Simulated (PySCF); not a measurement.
# Relativistic terms along the 6-electron series

Hartree-Fock calculated with PySCF 2.14 for the closed shells 1s1/2, 2s1/2, 2p1/2, each ion in its own even-tempered s, p basis with a Gaussian nucleus. DC is four-component Dirac-Coulomb; Gaunt and Breit enter at first order (for levels, after relaxing the spinors in their mean field); X2C-1e keeps the bare 1/r₁₂; QED is absent.

| ion | E(DC) (hartree) | X2C-1e − DC (hartree) | Gaunt (hartree) | Breit (hartree) |
| --- | --- | --- | --- | --- |
| Ge²⁶⁺ | -1454.999 | 0.1555 | 0.7140 | 0.6779 |
| Nb³⁵⁺ | -2448.711 | 0.3231 | 1.560 | 1.480 |
| In⁴³⁺ | -3567.632 | 0.5501 | 2.743 | 2.601 |
| La⁵¹⁺ | -4924.429 | 0.8718 | 4.447 | 4.216 |
| Tb⁵⁹⁺ | -6539.851 | 1.317 | 6.800 | 6.449 |
| Pb⁷⁶⁺ | -10969.629 | 2.896 | 14.74 | 14.00 |
| Pa⁸⁵⁺ | -13981.804 | 4.318 | 21.19 | 20.15 |
| Lr⁹⁷⁺ | -18948.269 | 7.454 | 33.41 | 31.85 |

Task: Estimate the missing row, Ta⁶⁷⁺.

Result: The calculation gives E(DC) (hartree) -8441.497; X2C-1e − DC (hartree) 1.928; Gaunt (hartree) 9.962; Breit (hartree) 9.453.

Task: With what power of Z does each term grow between Z = 41 and Z = 103?

Result: X2C-1e − DC: 3.41; Gaunt: 3.33; Breit: 3.33. One-electron relativistic terms scale as Z⁴α² at low Z and faster as Zα grows; two-electron ones (picture change, Gaunt, Breit) as Z³α².

Time and hardware: 9 timed runs behind this took 48 s to 1.7 min of wall time each (median 81 s), on one thread of various Arm Neoverse and Intel Xeon processors. The hosts were shared with other jobs.
